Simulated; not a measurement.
Polarisabilities and homonuclear dispersion coefficients (atomic units). All-electron calculation, scalar-relativistic Kohn-Sham, exchange-only LDA, spin-polarised, spherical densities, finite nucleus; open shells are filled with parallel spins first (spin-orbit coupling, left out, can overturn this in heavy ions); Fermi nuclear charge, rms radius of each element as measured or else 0.836 A^(1/3) + 0.57 fm. Program: a radial shooting solver on a logarithmic mesh with Libxc functionals. Response by self-consistent Sternheimer equations with the Hartree and adiabatic exchange-only LDA kernel, the relativistic mass of each level held fixed and spin-orbit coupling left out. For heavy and open-shell atoms this level of theory can miss by tens of per cent. "Uncoupled" leaves out the induced potential. Quadrupole and octupole values are given only where no p, d or f shell is open.

| species | configuration | alpha1 (bohr^3) | alpha1, uncoupled | alpha2 (bohr^5) | alpha3 (bohr^7) | C6 | C8 | recommended alpha1 |
|---|---|---|---|---|---|---|---|---|
| Nb | [Kr] 4d4 5s1 | 95.96 | 178.0 | - | - | 1088 | - | 98 +/- 8 |
| Al+ | [Ne] 3s2 | 23.92 | 42.19 | 136.2 | 1255 | 120.6 | 4157 | - |
| Eu | [Xe] 4f7 6s2 | 188.6 | 368.0 | - | - | 3022 | - | 184 +/- 20 |
| Pu+ | [Rn] 5f6 7s1 | 65.63 | 144.3 | - | - | - | - | - |
| As2+ | [Ar] 3d10 4s2 4p1 | 10.09 | 16.57 | - | - | 44.52 | - | - |
| Si3+ | [Ne] 3s1 | 6.663 | 7.960 | 13.05 | 49.65 | 12.20 | 161.3 | - |
| P3+ | [Ne] 3s2 | 6.432 | 11.05 | 13.81 | 48.17 | 15.95 | 220.4 | - |
| Ac | [Rn] 6d1 7s2 | 210.5 | 447.9 | - | - | 3900 | - | 203 +/- 12 |

Recommended values: Schwerdtfeger and Nagle, table of static dipole polarisabilities (2023 update), measured or computed.

Time and hardware: 8 timed runs behind this took 0.34 to 2.5 s of wall time each (median 1 s), on one thread (processor not recorded).
